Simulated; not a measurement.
Coupled-cluster diagnostics for diborane mono Et (C₂H₁₀B₂).

Geometry of the singlet (PBE-D4/def2-SVP):

```xyz
14

B     0.8229    0.6300   -0.2309
C    -0.6922    0.6704   -0.6907
C    -1.6439   -0.4091   -0.1669
H     1.6093    1.4693   -0.6274
H     1.3967   -0.5859   -0.4424
B     1.5108   -0.5989    0.8721
H     0.8049   -1.4768    1.3202
H     2.6876   -0.5267    1.1529
H     0.9526    0.5701    1.1226
H    -0.6856    0.6766   -1.8058
H    -1.0750    1.6858   -0.4336
H    -1.7051   -0.3989    0.9410
H    -2.6749   -0.2795   -0.5552
H    -1.3081   -1.4265   -0.4559
```

Correlated methods freeze 4 core orbitals.

Estimate the CCSD(T) correlation energy, the shares of MP2 and (T), T1 and the reference's ⟨S²⟩ for: charge 0, singlet, own geometry in def2-TZVPP; and the rough time on 4 threads of Arm Neoverse V2 on a shared host.


```
                          state       basis  correlation (eV)  MP2 share (%)  (T) share (%)     T1  ⟨S²⟩ (pure)  wall time
charge 0, singlet, own geometry  def2-TZVPP           -18.884           88.1            3.6  0.010  0.00 (0.00)    6.7 min
```
Customary marks for T1 are 0.02 (closed shells), 0.045 (open shells) and about 0.05 (3d metals). T1 stays under 0.02 throughout.
